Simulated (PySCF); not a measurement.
The aim was a calculation of CH2NO (SMILES [NH]C=O), doublet, at a GFN2-xTB geometry with M062X/6-31G** run with PySCF.

Input for PySCF:
```python
from pyscf import gto, scf, dft

mol = gto.Mole()
mol.atom = '''
N     0.85986699   -0.69343707   -0.05411226
C    -0.35523167   -0.27922787    0.06401295
O    -0.54050716    0.94259611   -0.00329871
H     1.58424477    0.00217596   -0.19394028
H    -0.59302207   -0.49951494    0.10932049
'''
mol.basis = '6-31g**'
mol.spin = 1
mol.verbose = 4
mol.build()

mf = dft.UKS(mol)
mf.xc = 'm062x'
mf.kernel()
```

What the program printed (banner, timings and long lists left out):

```
PySCF version 2.14.0

[INPUT] verbose = 4
[INPUT] num. atoms = 5
[INPUT] num. electrons = 23
[INPUT] charge = 0
[INPUT] spin (= nelec alpha-beta = 2S) = 1
[INPUT] symmetry False subgroup None
[INPUT] Mole.unit = angstrom
[INPUT] Symbol           X                Y                Z      unit          X                Y                Z       unit  Magmom
[INPUT]  1 N      0.859866990000  -0.693437070000  -0.054112260000 AA    1.624913114654  -1.310406146921  -0.102257351381 Bohr   0.0
[INPUT]  2 C     -0.355231670000  -0.279227870000   0.064012950000 AA   -0.671290567072  -0.527664200646   0.120966943925 Bohr   0.0
[INPUT]  3 O     -0.540507160000   0.942596110000  -0.003298710000 AA   -1.021410500766   1.781248493980  -0.006233658464 Bohr   0.0
[INPUT]  4 H      1.584244770000   0.002175960000  -0.193940280000 AA    2.993788729575   0.004111968458  -0.366494013721 Bohr   0.0
[INPUT]  5 H     -0.593022070000  -0.499514940000   0.109320490000 AA   -1.120649298123  -0.943946431729   0.206585785903 Bohr   0.0

nuclear repulsion = 73.9675888687529
number of shells = 24
number of NR pGTOs = 95
number of NR cGTOs = 52
basis = 6-31g**
ecp = {}

******** <class 'pyscf.dft.uks.UKS'> ********
method = UKS
initial guess = minao
damping factor = 0
level_shift factor = 0
DIIS = <class 'pyscf.scf.diis.CDIIS'>
diis_start_cycle = 1
diis_space = 8
diis_damp = 0
SCF conv_tol = 1e-09
SCF conv_tol_grad = None
SCF max_cycles = 50
direct_scf = True
direct_scf_tol = 1e-13
number electrons alpha = 12  beta = 11
XC library pyscf.dft.libxc version 7.1.2
    S. Lehtola, C. Steigemann, M. J. T. Oliveira, and M. A. L. Marques,  SoftwareX 7, 1–5 (2018)
XC functionals = m062x
    Y. Zhao and D. G. Truhlar,  Theor. Chem. Acc. 120, 215 (2008)
    Y. Zhao and D. G. Truhlar,  Theor. Chem. Acc. 120, 215 (2008)
radial grids:
    Treutler-Ahlrichs [JCP 102, 346 (1995); DOI:10.1063/1.469408] (M4) radial grids

becke partition: Becke, JCP 88, 2547 (1988); DOI:10.1063/1.454033
pruning grids: <function nwchem_prune>
grids dens level: 3
symmetrized grids: False
atomic radii adjust function: <function treutler_atomic_radii_adjust>
small_rho_cutoff = 0
Set gradient conv threshold to 3.16228e-05
tot grids = 61720
init E= -167.910650501733

cycle= 1 E= -166.028940947898  delta_E= 1.88  |g|= 0.545  |ddm|= 6.02
cycle= 2 E= -165.584368911977  delta_E= 0.445  |g|= 1.16  |ddm|=  1.9
cycle= 3 E= -166.172319557871  delta_E= -0.588  |g|= 0.111  |ddm|= 1.38
cycle= 4 E= -166.176234316224  delta_E= -0.00391  |g|= 0.0808  |ddm|= 0.365
cycle= 5 E= -166.178609167413  delta_E= -0.00237  |g|= 0.0324  |ddm|= 0.191
cycle= 6 E= -166.179181616773  delta_E= -0.000572  |g|= 0.0209  |ddm|= 0.0488
cycle= 7 E= -166.17967728883  delta_E= -0.000496  |g|= 0.0138  |ddm|= 0.069
cycle= 8 E= -166.180166417673  delta_E= -0.000489  |g|= 0.00844  |ddm|= 0.0915
cycle= 9 E= -166.180522076276  delta_E= -0.000356  |g|= 0.00271  |ddm|= 0.118
cycle= 10 E= -166.180571061708  delta_E= -4.9e-05  |g|= 0.00213  |ddm|= 0.0373
cycle= 11 E= -166.180588760338  delta_E= -1.77e-05  |g|= 0.000854  |ddm|= 0.0411
cycle= 12 E= -166.180589793434  delta_E= -1.03e-06  |g|= 0.000719  |ddm|= 0.00746
cycle= 13 E= -166.180590164494  delta_E= -3.71e-07  |g|= 0.000216  |ddm|= 0.00239
cycle= 14 E= -166.180590296097  delta_E= -1.32e-07  |g|= 8.35e-05  |ddm|= 0.00127
cycle= 15 E= -166.180590303179  delta_E= -7.08e-09  |g|= 4.56e-05  |ddm|= 0.000793
cycle= 16 E= -166.180590309803  delta_E= -6.62e-09  |g|= 1.36e-05  |ddm|= 0.000666
cycle= 17 E= -166.180590310436  delta_E= -6.33e-10  |g|= 6.54e-06  |ddm|= 6.85e-05
Extra cycle  E= -166.18059031064  delta_E= -2.04e-10  |g|= 5.76e-06  |ddm|= 2.91e-05
converged SCF energy = -166.18059031064  <S^2> = 0.75638406  2S+1 = 2.0063739
```

**Question.** What went wrong, and how is it mended?

**Answer.** Atom 5 was placed far too close to atom 2. The run ends without an error, but with the wrong result: -166.18059 Eh against -169.11273 Eh for the correct input (2.93 Eh). Signs: nuclear repulsion 73.97 Eh in place of 65.55 Eh. Mend: move it back to a bonding distance.
```diff
-H    -0.59302207   -0.49951494    0.10932049
+    H    -1.14786635   -1.01351809    0.21503810
 '''
```
